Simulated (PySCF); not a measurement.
C5H9FS2Si.
SMILES with atom numbers: `[CH2:1]=[CH:2][C@@H:3]1[SiH2:4][S:5][CH2:6][S:7][C@@H:8]1[F:9]`

NICS is the negative of the GIAO shielding at a point without a nucleus: at the ring centre (0) and 1 Å above and below it (1); zz is the component along the ring normal. Level: GIAO PBE0/pcSseg-1 (PySCF, non-relativistic, gas phase) on the GFN2-xTB geometry, one conformer.

Ring bond lengths (Å), with Mayer bond orders in brackets: C3–Si4 1.918 (0.81), Si4–S5 2.149 (0.96), S5–C6 1.825 (0.98), C6–S7 1.812 (0.97), S7–C8 1.832 (1.04), C8–C3 1.521 (0.96).

Q: Give the NICS values of each ring in ppm.

A: 
```
              ring                                                      type  NICS(0)  NICS(1), two faces  NICS(1)zz, two faces  rms pucker (Å)  centre to ring atoms, mean (Å)
C3–Si4–S5–C6–S7–C8  6-membered ring with 2 S and Si; formal bonds all single     -2.0         -1.7 / -1.1             4.8 / 6.1            0.32                            1.75
```

Q: What can be read from them?

A: 
- C3–Si4–S5–C6–S7–C8: mean NICS(1)zz 5.4 ppm, deshielded. C3, Si4, C6, C8 have four or more neighbours, so the value isn't read as a sign of a π ring current.

Q: What is the mean of the two in-plane components of NICS at the second NICS(1) probe listed for ring C3–Si4–S5–C6–S7–C8, 1 Å off the ring?

A: The isotropic value is a third of the trace: (3 × -1.1 − (6.1))/2 = -4.7 ppm.

Q: List the ring angles and the Hirshfeld charges of the ring atoms.

A: 
- C3–Si4–S5–C6–S7–C8: C3 110.9° (-0.128 e), Si4 106.9° (+0.306 e), S5 98.4° (-0.106 e), C6 115.9° (-0.082 e), S7 100.2° (-0.008 e), C8 113.1° (+0.058 e); sum 645.4° against 720° for a flat convex ring.

Time and hardware: the PBE0/pcSseg-1 NMR shielding run behind this (18 atoms in its input) took 39 s on one thread of Intel Xeon 6975P-C, with a peak memory of 1.1 GiB. The host was shared, so the time is rough.
